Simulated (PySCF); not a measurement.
**TDDFT excited states: C5H7ClO3**

C5H7ClO3.
SMILES with atom numbers: `[CH2:1]=[C:2]([Cl:3])[CH2:4][O:5][C:6](=[O:7])[O:8][CH3:9]` (hydrogens: H10, H11 on C1; H12, H13 on C4; H14, H15, H16 on C9)

Method used: TDDFT PBE0/def2-SVPD, vertical, gas phase, core orbitals frozen in the response in PySCF. The structure is a single GFN2-xTB conformer in the gas phase; no vibrational or solvent corrections. Torsions of this conformer, `[CH2:1]=[C:2]([Cl:3])[CH2:4][O:5][C:6](=[O:7])[O:8][CH3:9]`: C1–C2–C4–O5 0°, C2–C4–O5–C6 180°, C4–O5–C6–O7 0°, O5–C6–O8–C9 180°.

Problem. What does the calculation give for the low-lying excited states?

Solution. 

| state | E (eV) | λ (nm) | f | \|μ\| (D) | symmetry | main configurations (H = HOMO, L = LUMO) |
| --- | --- | --- | --- | --- | --- | --- |
| S1 | 6.64 | 186.8 | 0.0001 | 0.07 | – | H→L+2 (66%), H→L+1 (29%) |
| S2 | 6.85 | 181.0 | 0.256 | 3.14 | A′ | H→L (93%) |
| S3 | 7.13 | 173.8 | 0.0002 | 0.08 | – | H→L+1 (56%), H→L+2 (28%), H→L+4 (15%) |
| S4 | 7.14 | 173.6 | 0.0000 | 0.02 | – | H-1→L+3 (98%) |
| S5 | 7.37 | 168.2 | 0.0001 | 0.06 | – | H-3→L (91%), H-1→L (8%) |
| S6 | 7.55 | 164.2 | 0.0000 | 0.01 | – | H→L+3 (98%) |

Triplets, Tamm–Dancoff:

| state | E (eV) | λ (nm) | main configurations (H = HOMO, L = LUMO) |
| --- | --- | --- | --- |
| T1 | 4.25 | 291.9 | H→L (93%) |
| T2 | 6.17 | 201.0 | H→L+2 (73%), H→L+1 (19%) |

The lowest singlet comes at 187 nm (640 kJ/mol) in the vacuum ultraviolet; it is dark (f under 0.0005); its leading configuration is HOMO→LUMO+2 (66%). The most intense listed level is S2 at 6.85 eV (181 nm, f = 0.256), 0.21 eV above S1. S3/S4 lie within about 0.01 eV of each other. Löwdin shares by element: HOMO carbon 61% or more, chlorine 27%; LUMO carbon 65% or more, chlorine 10%, hydrogen 7% or more (atoms not listed hold the other 17%). Weighted by f, the mean energy of these states is 6.85 eV. Of the 6 states listed, 1 reaches f = 0.01 and 5 stay under 0.0005. The listed states span 0.92 eV, and the widest gap between neighbours is 0.28 eV (S2 to S3). Symmetry labels in Cs follow from the direction of the transition dipole and are given only for states with f of 0.002 or more. The window holds the lowest 6 singlets.

The TDDFT PBE0/def2-SVPD run behind this (16 atoms in its input) took 1.7 min (wall time) on one thread of Arm Neoverse N1, with a peak memory of 0.99 GiB. The host was shared, so the time is rough.
